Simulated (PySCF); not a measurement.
# Levels of Lr⁸⁴⁺ from EOM-EA-GCCSD

Reference: closed-shell Lr⁸⁵⁺, [Ar]; one electron is added. Calculated with PySCF 2.14, two-component X2C-1e with screened spin-orbit coupling, an even-tempered Gaussian basis (17 s from 13 bohr⁻², ratio 2.6; 15 p from 17 bohr⁻², ratio 2.6; 5 d from 17 bohr⁻², ratio 2.8; 3 f from 250 bohr⁻², ratio 2.8); frozen [Ne]; the 58 highest virtual spinors dropped; of the others 54 kept and the rest restored at second order. No Breit or QED terms. Binding energies in eV.

```tsv
level	Koopmans
3d3/2	12110.5
3d5/2	11760.9
```

**Question.** How does correlation move these levels?

**Answer.** 3d3/2: second order 12112.0, EOM-CCSD 12111.9; 3d5/2: second order 11762.0, EOM-CCSD 11761.8.

For comparison, the ionisation energy of Lr⁸⁴⁺ is 12120 ± 200 eV (theoretical estimate listed by NIST; NIST Atomic Spectra Database, ionization energies).

Only part of the computed levels is shown.
